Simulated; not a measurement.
The numbers below are computed, except where a source is named.
Pd II, 45 electrons, occupied as [Kr] 4d9 (the NIST ground configuration). Code: a radial shooting solver on a logarithmic mesh with Libxc functionals. Model: Dirac Kohn-Sham, PBE, spin-unpolarised, spherical densities, point nucleus; open shells are shared between the two j in proportion to 2j + 1.

Spin-orbit splittings of the eigenvalues, e(l+1/2) - e(l-1/2), with zeta = 2 splitting/(2l+1) and mean radii in bohr:

shell  occ.  splitting (eV)  zeta (eV)  <r> j=l-1/2  <r> j=l+1/2
2p        6           159.4      106.3       0.1171       0.1221
3p        6           27.78      18.52       0.3712       0.3820
3d       10           5.539      2.216       0.3556       0.3591
4p        6           4.453      2.969        1.019        1.051
4d        9          0.4796     0.1918        1.448        1.470

Run time: the run behind this took 0.13 s (wall time) on one thread (processor not recorded).
